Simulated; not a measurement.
Bh16+, configuration [Rn] 5f5. All-electron calculation, Dirac Kohn-Sham, XLYP, spin-unpolarised, spherical densities, finite nucleus; open shells are shared between the two j in proportion to 2j + 1; Fermi nuclear charge, rms radius 5.97 fm (estimated from 0.836 A^(1/3) + 0.57 fm). Program: a radial shooting solver on a logarithmic mesh with Libxc functionals.

Normalised radial functions P(r) = r R(r) (large component), r in bohr:

```
   r/bohr * 6p3/2 (the largest magnitude, 1.06, reaches the edge; | marks zero)
0.0009499                             *
 0.001452                             *
 0.002218                             *
 0.003389                             |*
 0.005179                             |*
 0.007914                             |  *
  0.01209                             |   *
  0.01848                             |     *
  0.02801                             |      *
   0.0428                             |  *
  0.06541                        *    |
  0.09995                    *        |
   0.1527                             |  *
   0.2334                             |            *
   0.3566                     *       |
   0.5449              *              |
   0.8327                             |                   *
    1.272                             |                          *
    1.929                             |      *
    2.947                             *
```

6p3/2: eigenvalue -308.15 eV, 4 radial nodes at r = 0.0515, 0.143, 0.317, 0.669 bohr, <r> = 1.11 bohr, 90 % of the charge inside 1.54 bohr.

Time and hardware: the run behind this took 0.25 s (wall time) on one thread (processor not recorded).
